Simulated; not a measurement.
The numbers below are computed, except where a source is named.
All-electron atom: Md XCIX in [He] 2s1.

Level of theory: Dirac Kohn-Sham, Wu-Cohen GGA, spin-unpolarised, spherical densities, finite nucleus; Fermi nuclear charge, rms radius 5.89 fm (estimated from 0.836 A^(1/3) + 0.57 fm) (a radial shooting solver on a logarithmic mesh with Libxc functionals).

Energy parts (hartree):
| part | energy |
|---|---|
| total | -13583.9842 |
| kinetic | 19917.6899 |
| electron-nucleus | -33639.3625 |
| Hartree | 232.5585 |
| exchange-correlation | -94.8701 |

Orbitals (lengths in bohr, moments of r in powers of bohr; <r^-3> diverges for s and p1/2; r(90%) holds 90 % of the orbital's charge):
orbital  occ.  eigenvalue (hartree)  <r^-3>  r(90%)  <1/r>      <r^2>  small-component weight
1s1/2       2             -5928.068       -  0.0220  146.9  0.0001971                1.60e-01
2s1/2       1             -1521.859       -  0.0746  39.61   0.002670                4.09e-02
2p1/2       0             -1512.284       -  0.0633  39.66   0.001754                4.09e-02
2p3/2       0             -1261.261   56030  0.0771  26.63   0.002756                3.39e-02
3s1/2       0             -641.4315       -   0.166  15.92    0.01474                1.72e-02

The highest occupied level is 2s1/2 at -41412 eV. For comparison, the ionisation energy in NIST's Atomic Spectra Database is 41548 eV (theoretical). In exact Kohn-Sham theory the highest level is minus the ionisation energy, but local and semilocal functionals leave it too shallow, through self-interaction and a potential that decays too fast; potentials with the right tail come closer.

Beside tabulated values, note that spin-unpolarised runs miss the spin-polarisation part of the exchange energy of open shells.

The run behind this took 0.02 s of wall time on one thread of Arm Neoverse V2. The host was shared with other jobs, which can slow a run.
